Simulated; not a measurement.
Molecule: sum formula H$_{4}$B$_{2}$O, net charge 0, singlet state. SMILES: BOB

Atoms: O1, B2, H3, H4, B5, H6, H7. Bonds: O1-B2, O1-B5, B2-H3, B2-H4, B5-H6, B5-H7.

Optimised bond lengths (Å) and angles (degrees) at several levels: PBE0/def2-TZVP with the program; wB97X-V/def2-TZVP with the program; MP2/def2-TZVP with the program.

```json
[
 {"coordinate": "O1-B2", "PBE0/def2-TZVP": "[?]", "wB97X-V/def2-TZVP": "1.339", "MP2/def2-TZVP": "1.342"},
 {"coordinate": "B2-H3", "PBE0/def2-TZVP": "[?]", "wB97X-V/def2-TZVP": "1.198", "MP2/def2-TZVP": "1.193"},
 {"coordinate": "B2-O1-B5", "PBE0/def2-TZVP": "180.0", "wB97X-V/def2-TZVP": "180.0", "MP2/def2-TZVP": "180.0"},
 {"coordinate": "O1-B2-H3", "PBE0/def2-TZVP": "[?]", "wB97X-V/def2-TZVP": "118.4", "MP2/def2-TZVP": "118.3"}
]
```

Question: Some entries are withheld; supply them.

Answer: 
- O1-B2, PBE0/def2-TZVP: 1.331
- B2-H3, PBE0/def2-TZVP: 1.197
- O1-B2-H3, PBE0/def2-TZVP: 118.5
